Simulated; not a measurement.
The numbers below are computed, except where a source is named.
Question: All-electron atom: Th2+ in [Rn] 5f1 6d1 (the NIST ground configuration). Level of theory: Dirac Kohn-Sham, PBE, spin-unpolarised, spherical densities, finite nucleus; open shells fill j = l - 1/2 first; Fermi nuclear charge, rms radius 5.7848 fm (a radial shooting solver on a logarithmic mesh with Libxc functionals).

Spin-orbit splittings of the eigenvalues, e(l+1/2) - e(l-1/2), with zeta = 2 splitting/(2l+1) and mean radii in bohr:

shell  occ.  splitting (eV)  zeta (eV)  <r> j=l-1/2  <r> j=l+1/2
2p        6            3433       2288      0.04746      0.05741
3p        6           786.2      524.1       0.1430       0.1610
3d       10           161.4      64.55       0.1390       0.1443
4p        6           202.6      135.1       0.3303       0.3663
4d       10           37.48      14.99       0.3643       0.3752
4f       14           9.553      2.730       0.3677       0.3732
5p        6               ?          ?       0.7294       0.8088
5d       10           6.778      2.711       0.9169       0.9458
5f        1          0.5954     0.1701        1.644        1.692
6p        6           7.492      4.994        1.742        1.966
6d        1          0.5926     0.2370        2.824        2.928

Estimate the 5p splitting.

Answer: 46.30 eV (zeta = 30.86 eV).

Cost: the calculation behind this took 0.19 s of wall time on one thread (processor not recorded).
